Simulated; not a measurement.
Reactions of `N[SiH](F)S[SiH](N)F`.

Computed with an electronic-structure code on PBE0-D4/def2-TZVP structures; ΔE is electronic, products minus reactants. CCSD(T)/CBS is the MP2 limit (def2-TZVPP, def2-QZVPP) plus CCSD(T) − MP2 in def2-TZVPP, frozen cores. This one scheme is used for every species. DFT in def2-TZVPP. For Ge outer-core shells are correlated without core-valence functions, which leaves a few kJ/mol of doubt a bond. Scalar relativity is left out up to krypton. One conformer a species, not always the lowest.

| reaction | CCSD(T)/CBS(def2) (kJ/mol) |
| --- | --- |
| `N[Si@@H](F)S[Si@@H](N)F` + `N[SiH](N)F` → `N[Si@H](F)N[Si@H](N)F` + `N[SiH](F)S` | -9 |
| `N[Si@@H](F)S[Si@@H](N)F` + `N[SiH](O)O` → `N[Si@H](F)O[Si@@H](N)O` + `N[SiH](F)S` | -67 |
| `N[Si@@H](F)S[Si@@H](N)F` + `[NH2][GeH2][OH]` → `[NH2][GeH2][O][SiH](N)F` + `N[SiH](F)S` | -74 |
| `N[Si@@H](F)S[Si@@H](N)F` + `CF` → `N[SiH](F)CF` + `N[SiH](F)S` | 88 |
| `N[Si@@H](F)S[Si@@H](N)F` + BH₃ → `B[SiH](N)F` + `N[SiH](F)S` | 95 |
| `N[Si@@H](F)S[Si@@H](N)F` + `N[SiH2]F` → `N[Si@H](F)[Si@@H](N)F` + `N[SiH](F)S` | ? |
| `N[Si@@H](F)S[Si@@H](N)F` + CH₃NH₂ → `CN[SiH](N)F` + `N[SiH](F)S` | -3 |
| `N[Si@@H](F)S[Si@@H](N)F` + `N[SiH2]S` → `N[SiH2]S[SiH](N)F` + `N[SiH](F)S` | ? |

(1) Fill in the missing values. (Estimate.)

Largest T1 diagnostic: 0.012, for `N[Si@H](F)[Si@@H](N)F`.

## Answers

(1) Computed: `N[Si@@H](F)S[Si@@H](N)F` + `N[SiH2]F` → `N[Si@H](F)[Si@@H](N)F` + `N[SiH](F)S`: +92.9 kJ/mol; `N[Si@@H](F)S[Si@@H](N)F` + `N[SiH2]S` → `N[SiH2]S[SiH](N)F` + `N[SiH](F)S`: -6.5 kJ/mol.

Wall times of runs on species here (4 to 14 atoms): PBE0-D4/def2-TZVPP single point (18 runs), 0.45 to 19 s each on 2 to 4 threads, plus one NVIDIA H100 GPU for 6 of the runs; PBE0-D4/def2-TZVP vibrational analysis (13 runs), 3.5 s to 3.3 min each on 2 to 4 threads, plus one NVIDIA H100 GPU for one of the runs. They ran on various AMD EPYC, Arm Neoverse and Intel Xeon processors (where recorded). Some hosts and some GPUs were shared with other jobs. The program was a development build.
